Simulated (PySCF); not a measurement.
# `C(#C)[C@H]1CC(=C\F)/C1=C/C`, C9H9F

Geometry:
| atom | x (Å) | y (Å) | z (Å) |
| --- | --- | --- | --- |
| C1 | 1.334 | -2.748 | -0.289 |
| C2 | 1.174 | -1.636 | 0.125 |
| C3 | 0.963 | -0.284 | 0.581 |
| C4 | 1.756 | 0.815 | -0.179 |
| C5 | 0.438 | 1.427 | -0.582 |
| C6 | 0.099 | 2.507 | -1.268 |
| F7 | 1.025 | 3.338 | -1.787 |
| C8 | -0.318 | 0.377 | 0.088 |
| C9 | -1.604 | 0.077 | 0.213 |
| C10 | -2.121 | -1.109 | 0.952 |
| H11 | 1.479 | -3.727 | -0.636 |
| H12 | 1.085 | -0.236 | 1.667 |
| H13 | 2.385 | 1.447 | 0.445 |
| H14 | 2.344 | 0.440 | -1.016 |
| H15 | -0.908 | 2.834 | -1.478 |
| H16 | -2.346 | 0.718 | -0.245 |
| H17 | -1.307 | -1.706 | 1.354 |
| H18 | -2.714 | -1.733 | 0.283 |
| H19 | -2.773 | -0.793 | 1.766 |

Theory: GIAO BHandHLYP/pcSseg-1 magnetisability, rotational g tensor and spin-rotation constants, non-relativistic, gas phase in PySCF 2.14.0. Geometry: GFN2-xTB.

Q: How diamagnetic is it, and how anisotropic?

A: Isotropic -1387 × 10⁻³⁰ J/T², or -83.5 × 10⁻⁶ cm³/mol; principal values -1479, -1405, -1276 × 10⁻³⁰ J/T², anisotropy 177 × 10⁻³⁰ J/T² (root of half the summed squared differences of the principal values). The susceptibility is in cgs units.

Q: Split it along the inertial axes a, b, c into diamagnetic and paramagnetic parts about the centre of mass, with the quadrupole moment.

A: 
| axis | χ (10⁻⁶ cm³/mol) | diamagnetic (10⁻⁶ cm³/mol) | paramagnetic (10⁻⁶ cm³/mol) | summed x² of all electrons (Å²) | quadrupole Θ (D Å) |
| --- | --- | --- | --- | --- | --- |
| a | -86.3 | -736.4 | 650.0 | 298.7 | -6.08 |
| b | -79.3 | -1402.0 | 1322.7 | 141.8 | +5.64 |
| c | -84.8 | -1869.0 | 1784.2 | 31.7 | +0.44 |

Anisotropies 2χaa − χbb − χcc = -8.5 and 2χbb − χaa − χcc = +12.5 × 10⁻⁶ cm³/mol. Θ is traceless in Buckingham's convention.

Q: And the rotational g tensor?

A: 
```csv
axis,rotational constant (GHz),g,nuclear part,electronic part
a,1.9920,-0.0125,0.5958,-0.6083
b,0.8838,-0.0113,0.5378,-0.5492
c,0.6601,-0.0058,0.5475,-0.5533
```
Asymmetric top; isotopes 12C, 19F, 1H; no vibrational averaging.

Timing: the PySCF run behind this (19 atoms in its input) needed 37 s of wall time on one thread of Intel Xeon 6975P-C, with a peak memory of 0.99 GiB. The host was shared, so the time is rough.
